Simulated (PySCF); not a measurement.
LrF₄⁻, singlet: molecular constants

Method: PBE in PySCF with Lr Stuttgart RSC 1997 with ECP60, F def2-SVP; scalar-relativistic core potentials, no spin–orbit coupling; density-fitted integrals.

The structure is a minimum.

Coordinates in bohr (charge -1 multiplicity 1):
```
Lr    0.0000    0.0000    0.0000
F     2.2552    2.2552   -2.2552
F    -2.2552   -2.2552   -2.2552
F     2.2552   -2.2552    2.2552
F    -2.2552    2.2552    2.2552
```

```json
{
 "Point group": "Td",
 "Bond lengths": "Lr–F 2.067 Å (×4)",
 "Bond angles": "F–Lr–F 109.5° (×6)",
 "Dipole moment about the centre of mass": "0.00 D",
 "Zero-point energy": "15.9 kJ/mol",
 "Entropy at 298.15 K and 1 bar": "349.4 J/(mol K)",
 "Enthalpy at 298.15 K above 0 K": "21.19 kJ/mol",
 "Rotational constants": "0.07788, 0.07788, 0.07788 cm⁻¹",
 "Lowest empty level": "2.48 eV",
 "Principal quadrupole moments (Buckingham, traceless) about the centre of mass": "0.00, 0.00, 0.00 D Å",
 "Rotational symmetry number": "12",
 "Heat capacity Cp at 298.15 K": "94.3 J/(mol K)",
 "Highest occupied level": "-3.13 eV",
 "Principal polarisabilities": "37.2, 37.2, 37.2 bohr³"
}
```

Harmonic modes (masses in u: Lr 262.110, F 18.998):
```
symmetry  ω (cm⁻¹)  IR (km/mol, summed over degenerate members)  μ (u)     type
      t2       124                                         77.3  21.48     bend
       e       136                                          0.0  19.00     bend
      t2       497                                          322  20.95  stretch
      a1       522                                          0.0  19.00  stretch
```

In Td the vibrations span 2t2 + e + a1. The a1, e modes carry no infrared intensity, as symmetry demands.

Charges (e):
| atom | Mulliken | Löwdin | polar tensor | Mayer order to Lr1 |
| --- | --- | --- | --- | --- |
| Lr1 | 0.52 | -0.25 | 1.85 | – |
| F2,3,4,5 | -0.38 | -0.19 | -0.71 | 1.10 |

Mulliken populations on Lr1 (electrons outside its core potential): s 4.34, p 12.45, d 11.38, f 14.32.

Outer orbital energies (eV). occupied: -3.77, -3.73, -3.43, -3.43, -3.43, -3.13, -3.13, -3.13; empty: 2.48, 2.77, 2.77, 2.77.

Formally Lr is in oxidation state +3, d0. The polar-tensor charge on Lr, 1.85, is below the formal one.

Stability towards spin polarisation was not tested. This need not be the most stable arrangement of these atoms. The lowest empty level of this anion is unbound, so it and the gap depend on the basis. The basis has no diffuse functions, which an anion would want. Spin–orbit coupling, left out here, can matter for elements this heavy.

The final relaxation and frequency run took 39 s on 4 threads of a shared Arm Neoverse V1 host, with 143 basis functions and 6 gradients; the process peaked at 1.6 GiB.
